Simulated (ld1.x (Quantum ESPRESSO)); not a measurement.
Results of a calculation; reference values are marked as such.
## Hardness and transferability of assorted potentials

Generated with ld1.x 7.5 (TM, RRKJ, ultrasoft, PAW), atompaw 4.2 or ONCVPSP 4.0.1. The cutoff is in Ry: for ld1.x and atompaw files where the sum of valence levels is converged to 10 mRy in a Bessel basis, for ONCV files where the hardest occupied wave has 1 mHa per electron of residual kinetic energy. The error is the largest all-electron minus pseudo excitation energy over each file’s own four to seven test configurations (ionisations up to +4, promotions, holes and added fractions of an electron), all of which were solved. The labels leave out finer settings (local radius, basis sizes, second energies), which also bear on the numbers. Spin-polarised tests are not counted. The rows are a selection from randomly drawn settings: files with unsolved tests, undetermined cutoffs or missed reference levels are left out.

A true bound ghost makes a file unfit for plane-wave use even where its test errors are small: the radial tests pick states by their node count and pass the ghost by.

| element | potential | cutoff (Ry) | largest error (meV) | bound ghosts |
| --- | --- | --- | --- | --- |
| N | TM semilocal, PBEsol, non-relativistic, rc 0.85/1.45 (sp), local s, core correction yes, reference 2s2 2p3 | 60 | +838 | none |
| As | TM, PBEsol, scalar-relativistic, rc 1.40/1.45 (sp), local p, core correction yes, reference 4s2 4p3 | 45 | -129 | none |
| Ru | TM, PBE, fully relativistic, rc 2.35/1.10/1.35 (spd), local s, core correction yes, reference 4p6 4d8 5s0 5p0 | 120 | -861 | none |
| Sn | TM, LDA (PZ), scalar-relativistic, rc 2.15/2.55/1.75 (spd), local s, core correction no, reference 4d10 5s2 5p2 | 80 | -273 | none |
| Pt | TM, PBE, scalar-relativistic, rc 1.10/1.00/2.76 (spd), local s, core correction yes, reference 5s2 5p6 5d7 6s0 6p0 | 160 | +377 | none |
| Au | TM, PBE, scalar-relativistic, rc 1.05/1.70/1.14 (spd), local s, core correction no, reference 5s2 5p6 5d8 6s0 6p0 | 140 | +266 | none |
| Rn | TM, BP86, scalar-relativistic, rc 1.55/1.50/1.40 (spd), local smoothed, core correction yes, reference 6s2 6p5 | 140 | -361 | s, d, p |

Problem. Fill in the row for O: PAW, PBEsol, non-relativistic, rc 0.90/1.35 (sp), local smoothed, core correction yes, reference 2s2 2p3.5.

Solution. cutoff 40 Ry, largest error +18 meV, bound ghosts: none.

Problem. Fill in the row for Ce: RRKJ, PBE, scalar-relativistic, rc 1.90/2.45/3.74/0.85 (spdf), local s, core correction no, reference 4f1 5s2 5p6 5d1 6s0 6p0.

Solution. cutoff 260 Ry, largest error +667 meV, bound ghosts: none.

Run times: 9 timed runs behind this needed 0.66 to 2.5 s of wall time each (median 2 s), on one thread (processor not recorded).
